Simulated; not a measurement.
Cf4+, 94 electrons, occupied as [Rn] 5f8.

All-electron calculation, Dirac Kohn-Sham, BLYP, spin-unpolarised, spherical densities, point nucleus; open shells are shared between the two j in proportion to 2j + 1. Program: a radial shooting solver on a logarithmic mesh with Libxc functionals.

Energy parts (hartree):
| part | energy |
|---|---|
| total | -33107.5076 |
| kinetic | 42297.7571 |
| electron-nucleus | -86932.1430 |
| Hartree | 12066.5078 |
| exchange-correlation | -539.6294 |

Orbitals (lengths in bohr, moments of r in powers of bohr; <r^-3> diverges for s and p1/2):
orbital     occ.  eigenvalue (hartree)  <r^-3>   <1/r>      <r>      <r^2>
1s1/2          2             -4979.942       -   139.0  0.01237  0.0002170
2s1/2          2             -954.4127       -   35.63  0.05106   0.003165
2p1/2          2             -921.7244       -   35.45  0.04098   0.002150
2p3/2          4             -727.8921   44570   24.53  0.05209   0.003309
3s1/2          2             -246.9466       -   12.84   0.1334    0.02055
3p1/2          2             -232.1782       -   12.71   0.1249    0.01835
3p3/2          4             -186.7701   11370   9.808   0.1448    0.02440
3d3/2          4             -164.1634    2037   9.713   0.1244    0.01816
3d5/2          6             -155.3208    1506   9.171   0.1301    0.01974
4s1/2          2             -66.42657       -   5.502   0.2884    0.09405
4p1/2          2             -59.66906       -   5.381   0.2858    0.09314
4p3/2          4             -47.45477    3107   4.387   0.3240     0.1193
4d3/2          4             -36.94700   529.7   4.213   0.3183     0.1167
4d5/2          6             -34.75908   380.3   4.022   0.3293     0.1247
4f5/2          6             -20.91564   97.61   3.778   0.3131     0.1142
4f7/2          8             -20.31592   90.54   3.707   0.3185     0.1179
5s1/2          2             -16.45674       -   2.487   0.5889     0.3879
5p1/2          2             -13.71280       -   2.372   0.6081     0.4154
5p3/2          4             -10.59629   789.2   1.995   0.6882     0.5317
5d3/2          4              -6.61572   115.0   1.778   0.7546     0.6463
5d5/2          6              -6.15026   81.13   1.703   0.7817     0.6936
6s1/2          2              -3.65348       -   1.061    1.272      1.804
6p1/2          2              -2.81162       -  0.9525    1.398      2.189
6p3/2          4              -2.26586   132.6  0.7991    1.618      2.926
5f5/2    3.42857              -1.81349   11.60   1.228    1.071      1.368
5f7/2    4.57143              -1.74547   10.51   1.198    1.097      1.438
6d3/2          0              -1.30753   12.27  0.5941    2.129      5.110
6d5/2          0              -1.25853   8.549  0.5701    2.209      5.494
7s1/2          0              -1.23678       -  0.4569    2.804      8.688

The highest occupied level is 5f7/2 at -47.497 eV. The density falls to 0.001 e/bohr^3 at r = 3.25 bohr. Summed over all electrons, <r^2> = 45.52 bohr^2, which gives a Langevin (diamagnetic) susceptibility term of -36.1 x 10^-6 cm^3/mol.

The calculation behind this took 0.3 s (wall time) on one thread (processor not recorded).
